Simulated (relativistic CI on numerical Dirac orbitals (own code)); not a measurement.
# Sensitivity of the levels of Og XXXVII to α and to the nuclear radius

Method of calculation: Dirac-Coulomb-Breit CI, KLI orbitals optimised for each configuration, derivatives by finite differences, unscaled Slater integrals, QED left out (own radial code, finite nucleus).

CI space (outside the closed core [Xe] 4f14 5d10): 5f2.6s2, 5f4, 5f3.6s, 5f2.6s.6p, 5f3.6p, 6s2.6p2, 5f.6s2.6p, 5f.6s.6p2. Levels of other configurations are missing.

With x = (α/α₀)² − 1 an excitation energy changes as ω = ω₀ + qx; K = 2q/ω₀ is the relative enhancement. Terms are leading LS components, so labels can repeat. The field-shift factor is F = δν/δ⟨r²⟩ for the transition from the lowest level.

Lowest level 5f4 5I_4.

```
   Level  ω₀ (cm⁻¹)  q (cm⁻¹)       K  F (GHz/fm²)
5f4 3F_2    25359.1     -8311  -0.655         16.4
5f4 3P_0    80957.8     -7919  -0.196         78.1
5f4 5I_5    82429.7     85120    2.07         73.7
5f4 5I_4    97489.0     78620    1.61           77
5f4 5F_1   102307.2     80300    1.57         76.3
5f4 3K_6   106609.7     86780    1.63           79
5f4 3G_3   110593.7     78760    1.42         84.5
5f4 3L_7   111544.4     83450     1.5         73.1
5f4 5G_2   112106.1     80020    1.43         77.2
5f4 3M_8   114833.5     80820    1.41         73.2
5f4 5G_3   115273.0     78460    1.36         89.6
5f4 3P_2   122464.0     83240    1.36         87.7
5f4 3I_5   132930.2     80640    1.21         92.4
```

At this charge transitions that keep the count of f electrons are usually good to a few per cent. Terms inside the open d or f shell come out 10 to 20 % too wide with unscaled integrals. Levels that differ in their count of f electrons can be misplaced by several ten thousand cm⁻¹, since the correlation energy of f electrons is missing or only estimated; rates across such gaps can be off by orders of magnitude.
